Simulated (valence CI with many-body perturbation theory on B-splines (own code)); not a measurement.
## Rn46+: magnetic and hyperfine properties of the levels

Calculated by relativistic CI+MBPT: four valence electrons over a frozen Dirac-Fock core [Kr], radial functions for each j: 7 s, 7 p, 8 d, 6 f, 4 g, 1 h, with the one-electron correlation potential Σ1, the two-electron term Σ2, the three-electron term Σ3, Breit, model QED; selected CI, second order for the rest, scaled by the run's own slope (own B-spline code, finite nucleus).

The last digits are not significant, and no measured levels were compared; by estimate large intervals hold to a few tenths of a per cent, small ones and those within an open d or f shell to about a per cent. Excitations out of the core, of the other parity, are not computed and may begin above about 163 eV (a cautious bound); beyond it only levels of the ground parity were kept, without lifetimes.

A/g_I is the dipole constant over the nuclear g factor μ/I (μ in nuclear magnetons, uniformly magnetised nucleus), B/Q the quadrupole constant per barn. Both hold the static response of the core; the bare values leave it out. Large factors of s and p1/2 electrons are usually good to 5 to 10 %; those of open d and f shells near neutrality can be off by tens of per cent, and small factors of p3/2, d and f electrons come from cancelling terms and can be off by a factor of two or in sign, in half-filled shells by more. B is blank for J = 1/2, where it vanishes, and for nearly pure S terms. Energies count from the lowest level. Levels with J = 0 are left out.

Levels are named by their leading jj configuration (3d3/2^4 stands for four electrons in 3d with j = 3/2), which in mixed levels can hold well under half, so a name can repeat and another be missing. Letters in brackets count levels of one name in rising energy.

```csv
Level,E (cm⁻¹),g,A/g_I (MHz),A/g_I bare,B/Q (MHz/b),B/Q bare
(4d3/2^3 4d5/2) J=1,292670,1.495,-5220,-3490,8970,8610
(4d3/2^3 4d5/2) J=4,342550,1.060,29900,29800,1930,1570
(4d3/2^3 4d5/2) J=2,352600,1.191,20000,20400,31300,30300
(4d3/2^3 4d5/2) J=3,364760,1.108,26900,27000,25000,24100
(4d3/2^2 4d5/2^2) J=2 [a],620470,1.309,5800,6740,16800,16300
(4d3/2^2 4d5/2^2) J=4 [a],634060,1.142,23600,23800,-12900,-12600
(4d3/2^2 4d5/2^2) J=3 [a],638870,1.188,18400,18800,4570,4390
(4d3/2^2 4d5/2^2) J=5,656680,1.084,26900,26900,25200,24300
(4d3/2^2 4d5/2^2) J=6,670990,1.069,28800,28700,32100,30900
(4d3/2^2 4d5/2^2) J=1,673310,1.054,32600,32400,5040,4820
(4d3/2^2 4d5/2^2) J=3 [b],685380,1.058,31200,31100,5820,5630
(4d3/2^2 4d5/2^2) J=4 [b],690380,1.033,31000,30700,-6720,-6380
(4d3/2^2 4d5/2^2) J=2 [b],695350,1.072,28300,28300,14500,14100
(4d3/2^2 4d5/2^2) J=2 [c],743780,0.973,37900,37500,-5060,-4950
(4d3/2^2 4d5/2^2) J=4 [c],762340,1.178,20600,21000,48000,46400
(4d3/2^2 4d5/2^2) J=2 [d],810310,1.102,27800,27900,-18500,-17800
(4d3/2 4d5/2^3) J=4 [a],962230,1.175,18900,19300,-29100,-28200
(4d3/2 4d5/2^3) J=3 [a],965990,1.216,13800,14300,3830,3800
(4d3/2 4d5/2^3) J=1 [a],985260,1.031,25600,25400,12000,11500
(4d3/2 4d5/2^3) J=5,993120,1.138,23100,23300,-18600,-18000
(4d3/2 4d5/2^3) J=6,997410,1.085,26500,26500,37500,36400
(4d3/2 4d5/2^3) J=2 [a],1022200,1.061,30300,30200,23600,22600
(4d3/2 4d5/2^3) J=3 [b],1030300,1.087,26700,26700,5780,5760
(4d3/2 4d5/2^3) J=1 [b],1084300,1.397,4820,6120,-20600,-19800
(4d3/2 4d5/2^3) J=3 [c],1085900,1.058,29200,29000,39700,38200
(4d3/2 4d5/2^3) J=4 [b],1090300,1.051,29500,29300,36900,35800
(4d3/2 4d5/2^3) J=2 [b],1101800,1.117,25000,25100,-51800,-50100
(4d5/2^4) J=4,1329300,1.169,18900,19200,-33500,-32200
(4d5/2^4) J=2,1365000,1.127,19700,19900,24600,23700
```

Timing: the calculation behind this took 81 s of wall time on one thread of Intel Xeon at 2.3 GHz. The host was shared, so the time is rough.
